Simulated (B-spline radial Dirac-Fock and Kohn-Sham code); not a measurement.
# Ra⁶⁺: L3-M45M45 lines in intermediate coupling

System: radium as Ra⁶⁺, configuration [Xe] 4f14 5d10 6s2 6p2.

Model: ΔSCF Dirac-Fock with Breit, self-energy and vacuum polarisation, finite nucleus, configuration average. Program: a radial B-spline solver. The two-hole levels come from diagonalising the Coulomb interaction among the jj configurations; intensities are independent-particle Coulomb rates. Kinetic energies are from the vacuum level. No correlation. Open outer shells are spectators and are not coupled to the holes.

```
kinetic energy (eV)  J  leading jj holes (weight)  leading LS term (weight)
             8741.3  0                M4M4 (1.00)                ³P0 (0.54)
             8770.2  2                M4M4 (1.00)                ³F2 (0.63)
             8902.0  4                M4M5 (1.00)                ¹G4 (0.84)
             8903.1  1                M4M5 (1.00)                ³P1 (1.00)
             8908.6  2                M4M5 (1.00)                ³P2 (0.51)
             8920.3  3                M4M5 (1.00)                ³F3 (1.00)
             9026.0  0                M5M5 (1.00)                ¹S0 (0.54)
             9050.3  2                M5M5 (1.00)                ¹D2 (0.49)
             9060.6  4                M5M5 (1.00)                ³F4 (0.84)
```

The intensity is shared as follows: 8902.0 eV 47.5 %, 9060.6 eV 25.3 %, 9050.3 eV 8.0 %, 8920.3 eV 7.9 %, 8908.6 eV 6.1 %, 8770.2 eV 2.7 %, 9026.0 eV 1.5 %, 8903.1 eV 0.5 %, 8741.3 eV 0.5 %.

The strongest line, by its leading LS label ¹G4, lies at 8902.0 eV. The mean weight of the leading component is 1.00 in jj and 0.71 in LS coupling, so jj labels describe these levels better.

Run: 47 s of CPU time on 1 thread of Neoverse-V2 (shared host), peak memory 0.61 GiB.

Values without a named source are computed, but for edge energies of neutral atoms, which are taken from tables.
